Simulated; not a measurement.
Species: neutral moscovium. Configuration: [Rn] 5f14 6d9.75 7s2 7p3.25 (fractional occupations, a model configuration).

All-electron calculation, scalar-relativistic Kohn-Sham, TASK exchange with Perdew-Wang LDA correlation, spin-polarised, spherical densities, finite nucleus; open shells are filled with parallel spins first (spin-orbit coupling, left out, can overturn this in heavy ions); meta-GGA in the generalised Kohn-Sham scheme; Fermi nuclear charge, rms radius 6.1 fm (estimated from 0.836 A^(1/3) + 0.57 fm). Program: a radial shooting solver on a logarithmic mesh with Libxc functionals.

Energy parts (eV):
total: -1372327.33
kinetic: 1862839.20
electron-nucleus: -3698868.72
Hartree: 483081.32
exchange-correlation: -19379.14

Orbitals (lengths in bohr, moments of r in powers of bohr):
| orbital | occ. | eigenvalue (eV) | <r> |
|---|---|---|---|
| 1s up | 1 | -207102.1 | 0.009299 |
| 1s down | 1 | -207102.0 | 0.009299 |
| 2s up | 1 | -42805.92 | 0.03910 |
| 2s down | 1 | -42805.89 | 0.03910 |
| 2p up | 3 | -31499.69 | 0.04013 |
| 2p down | 3 | -31499.66 | 0.04013 |
| 3s up | 1 | -11579.90 | 0.1025 |
| 3s down | 1 | -11579.88 | 0.1025 |
| 3p up | 3 | -8571.380 | 0.1132 |
| 3p down | 3 | -8571.358 | 0.1132 |
| 3d up | 5 | -6844.496 | 0.1049 |
| 3d down | 5 | -6844.472 | 0.1049 |
| 4s up | 1 | -3371.237 | 0.2186 |
| 4s down | 1 | -3371.205 | 0.2186 |
| 4p up | 3 | -2396.643 | 0.2479 |
| 4p down | 3 | -2396.610 | 0.2479 |
| 4d up | 5 | -1738.489 | 0.2563 |
| 4d down | 5 | -1738.451 | 0.2563 |
| 4f up | 7 | -1140.858 | 0.2426 |
| 4f down | 7 | -1140.821 | 0.2426 |
| 5s up | 1 | -908.3154 | 0.4301 |
| 5s down | 1 | -908.2345 | 0.4301 |
| 5p up | 3 | -581.3110 | 0.5014 |
| 5p down | 3 | -581.2388 | 0.5014 |
| 5d up | 5 | -337.7678 | 0.5632 |
| 5d down | 5 | -337.6849 | 0.5632 |
| 6s up | 1 | -183.3692 | 0.8639 |
| 6s down | 1 | -183.1685 | 0.8640 |
| 5f up | 7 | -115.5332 | 0.6562 |
| 5f down | 7 | -115.4104 | 0.6560 |
| 6p up | 3 | -90.5923 | 1.080 |
| 6p down | 3 | -90.3965 | 1.080 |
| 6d up | 5 | -23.8137 | 1.474 |
| 6d down | 4.75 | -23.2680 | 1.447 |
| 7s up | 1 | -21.1873 | 2.078 |
| 7s down | 1 | -19.5406 | 1.984 |
| 7p up | 3 | -5.5917 | 3.105 |
| 7p down | 0.25 | -1.8878 | 3.433 |

The highest occupied level is 7p down at -1.888 eV. The electron density at the nucleus is 5.425e+07 e/bohr^3 (large components only). Spin moment in Bohr magnetons: 3.

The calculation behind this took 0.51 s (wall time) on one thread (processor not recorded).
